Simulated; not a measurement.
# CH5FSeSi: structure from calculated spectroscopic constants

These gas-phase data were calculated for one isomer of CH5FSeSi at B3LYP-D3(BJ)/def2-SVP (harmonic, unscaled wavenumbers; equilibrium rotational constants with average atomic masses):

```
rotational constants            : 5.809, 1.868, 1.532 GHz
all wavenumbers above 1500 cm⁻¹ : 3134, 3130, 3035, 2411, 2251
```

Candidates:

(1) `C[Se][SiH2]F`, a singlet
(2) `C[Si@@H](F)[SeH]`, a singlet

Task: Which candidate do the data belong to?

Result: Candidate (2). 1 mode lies between 2000 and 2380 cm⁻¹, one for each Si–H bond, while (1) has 2.

The same quantities for all candidates:

```
     rotational constants (GHz)   wavenumbers above 1500 cm⁻¹  E above the lowest, B3LYP-D3(BJ)/def2-SVP (kcal/mol)
(1)         6.238, 1.993, 1.719  3179, 3174, 3060, 2263, 2240                                                  13.8
(2)         5.809, 1.868, 1.532  3134, 3130, 3035, 2411, 2251                                                   0.0
```

Harmonic stretches to hydrogen usually lie a few per cent above observed fundamentals. Each candidate is one conformer. Programs: an electronic-structure code.

Time and hardware: 5 timed runs behind this (inputs of 9 atoms) needed 16 s to 1.8 min of wall time each (median 83 s), on 2 threads of Arm Neoverse V1. Launch command: `dft run input.yaml --threads 2 --pin off --max-ram 4350MiB --events-out events.jsonl --progress --plain --runs-dir runs`. The hosts were shared with other jobs. The program was a development build.
